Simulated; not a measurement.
All-electron atom: Cm XI in [Hg] 5f4 6p2. Calculated with a radial shooting solver on a logarithmic mesh with Libxc functionals: scalar-relativistic Kohn-Sham, LDA (Slater exchange, VWN5 correlation), spin-polarised, spherical densities, finite nucleus; open shells are filled with parallel spins first (spin-orbit coupling, left out, can overturn this in heavy ions); Fermi nuclear charge, rms radius 5.8153 fm.

Radial electron density D(r) = 4 pi r^2 rho(r):

r (bohr)  D(r) (e/bohr)   spin D(r)
0.001237          35.76   -0.000195
0.001429          42.34   -0.000212
0.001637          49.40   -0.000221
0.00189           57.76   -0.000214
0.002183          67.01   -0.000178
0.002521          77.04  -0.0000952
0.002911          87.66   0.0000633
0.003362          98.58    0.000340
0.003883          109.4    0.000797
0.004485          119.5     0.00152
0.005179          128.3     0.00265
0.005981          135.1     0.00434
0.006908          139.4     0.00683
0.007978          140.6      0.0104
0.009213          138.9      0.0154
0.01064           134.7      0.0221
0.01229           129.2      0.0309
0.01419           124.5      0.0417
0.01626           122.8      0.0535
0.01878           125.9      0.0666
0.02169           135.2      0.0784
0.02504           150.2      0.0858
0.02892           167.8      0.0852
0.0334            183.2      0.0738
0.03858           190.9      0.0513
0.04455           187.7      0.0231
0.05145           175.2     0.00192
0.05942           160.0     0.00618
0.06862           151.7      0.0538
0.07925           156.3       0.151
0.09153           171.1       0.287
0.1057            184.0       0.438
0.1221            181.6       0.592
0.141             160.6       0.774
0.1615            134.3        1.01
0.1865            117.2        1.33
0.2154            119.9        1.58
0.2488            132.3        1.52
0.2873            134.6        1.05
0.3318            116.5       0.373
0.3832            86.20      0.0190
0.4426            60.48       0.424
0.5111            48.13        1.54
0.5903            44.96        2.87
0.6817            42.01        3.93
0.7873            35.17        4.63
0.9093            26.21        5.13
1.05              18.18        5.39
1.213             12.15        5.12
1.401             7.642        4.14
1.605             4.395        2.78
1.853             2.018        1.43
2.14             0.7167       0.553
2.472            0.1870       0.154
2.854           0.03415      0.0297
3.297          0.004153     0.00376
3.807         0.0003173    0.000297

D(r) has 4 maxima, at r = 0.00785, 0.0398, 0.112, 0.274 bohr, and minima at 0.0161, 0.0703, 0.196 bohr, inside which lie 1.83, 10.79, 30.16 electrons.

Run time: the calculation behind this took 0.3 s of wall time on one thread (processor not recorded).
